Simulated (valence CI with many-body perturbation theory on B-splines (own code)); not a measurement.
Ladder of approximations for Rn⁴⁺

Computed by configuration interaction combined with many-body perturbation theory (CI+MBPT): four valence electrons over a frozen Dirac-Fock core [Xe] 4f14 5d10, radial functions for each j: 11 s, 11 p, 9 d, 7 f, 5 g, 2 h, 1 i, with the one-electron correlation potential Σ1, the two-electron term Σ2, the three-electron term Σ3, Breit, model QED; selected CI, second order for the rest, scaled by the run's own slope (own B-spline code, finite nucleus).

No measured levels were compared; by estimate levels hold to about 250 cm⁻¹ or 0.2 % of their energy and the worst to 1 %, as in measured heavy ions of charge 2 to 7; those with d or f electrons hold less well. Core correlation moves these levels by up to 15000 cm⁻¹, and in measured spectra 5 to 20 % of such shifts remained as error; rates that hang on mixing are uncertain with them. The list stops below the first excitations out of the core.

Each rung adds one term. CI alone is the Dirac-Coulomb CI over the frozen core; QED comes last and gives the full result, which names the levels. Energies are above (6s^2 6p1/2^2) J=0 on the same rung, in cm⁻¹.

Levels are named by their leading jj configuration (3d3/2^4 stands for four electrons in 3d with j = 3/2), which in mixed levels can hold well under half, so a name can repeat and another be missing. Letters in brackets count levels of one name in rising energy.

```
                     Level  CI alone      Σ1     Σ2    Σ3  Breit   QED    Full
    (6s^2 6p1/2 6p3/2) J=1     32036   +1997   +630  +234   -432   +36   34502
    (6s^2 6p1/2 6p3/2) J=2     37585   +2117   +349  +285   -447   +33   39922
        (6s^2 6p3/2^2) J=2     74503   +4190  +1000  +344   -874   +62   79225
        (6s^2 6p3/2^2) J=0     89216   +4416   +427   +32   -859   +54   93286
    (6s 6p1/2^2 6p3/2) J=2    125119   +4706  +4617  +172   -245  -561  133809
    (6s 6p1/2^2 6p3/2) J=1    143999   +5495  +2053  +159   -289  -496  150921
(6s 6p1/2 6p3/2^2) J=2 [a]    154356   +6708  +4375  +340   -607  -418  164755
    (6s^2 6p1/2 6d3/2) J=2    158866   +7990   +866  +494   -614   -48  167555
    (6s 6p1/2 6p3/2^2) J=3    163299   +7295  +2995  +375   -661  -293  173010
    (6s^2 6p1/2 6d3/2) J=1    179110   +7616  -3271  +125   -529  -121  182931
    (6s^2 6p1/2 6d5/2) J=2    178016   +8144   -646  +375   -657  -171  185059
    (6s^2 6p1/2 6d5/2) J=3    177352   +8221    +69  +381   -684  -215  185124
   (6s^2 6p1/2 7s) J=0 [a]    177666   +7507  +1054  +113   -556   -96  185689
       (6s^2 6p1/2 7s) J=1    181637   +8878  -2142   +89   -527  +149  188084
   (6s^2 6p1/2 7s) J=0 [b]    182695   +8867   -321  +125   -590  -204  190573
    (5f5/2 6s^2 6p1/2) J=3    192855   +5028  -4231  +121   -908   -68  192797
(6s 6p1/2 6p3/2^2) J=1 [a]    185637   +8022  +1010  +166   -694  -409  193731
(6s 6p1/2 6p3/2^2) J=2 [b]    191975   +7906  -1714  +234   -696  -360  197344
    (5f7/2 6s^2 6p1/2) J=3    197089   +5570  -4403  +176   -947   -62  197422
    (5f7/2 6s^2 6p1/2) J=4    198492   +5629  -4012   -44   -959   -56  199050
    (5f5/2 6s^2 6p1/2) J=2    200310   +5295  -4266   -22   -917   -65  200336
(6s 6p1/2 6p3/2^2) J=1 [b]    202200   +7318  -4430   +19   -615  -478  204015
    (6s^2 6p3/2 6d5/2) J=2    201920   +9849  +2588  +383  -1100  -150  213491
    (6s^2 6p3/2 6d5/2) J=4    204540  +10578   +929  +509  -1125   +24  215455
    (6s^2 6p3/2 6d3/2) J=3    212989  +10101  -2128  +285  -1019   -12  220216
    (6s^2 6p3/2 6d3/2) J=2    216317   +9504  -3823  +186   -944  -105  221135
    (6s^2 6p3/2 6d3/2) J=1    215199   +9849  -2787  +233   -988   -56  221451
    (6s^2 6p1/2 7p1/2) J=1    215254   +9540  -2086   +87   -425   +39  222409
    (6s^2 6p3/2 6d3/2) J=0    216325  +10058  -2436  +361   -997   -38  223273
    (6s^2 6p1/2 7p1/2) J=0    221328   +9538  -2502   +86   -435   +38  228053
   (6s^2 6p3/2 7s) J=1 [a]    220644  +10859  -2413  +211  -1019  +104  228387
```

The middle columns are the shifts that each term adds.

Task: How does the ionisation energy move along the ladder, and which term matters most?

Result: CI alone 52.256, + Σ1 53.755, + Σ2 53.423, + Σ3 53.434, + Breit 53.359, + QED 53.365 eV. The largest step is Σ1, 1.499 eV. NIST lists 52.9 ± 1.9 eV (theoretical).

Cost: the calculation behind this took 7.8 min on one thread of Intel Xeon at 2.3 GHz. The host was shared, so the time is rough.
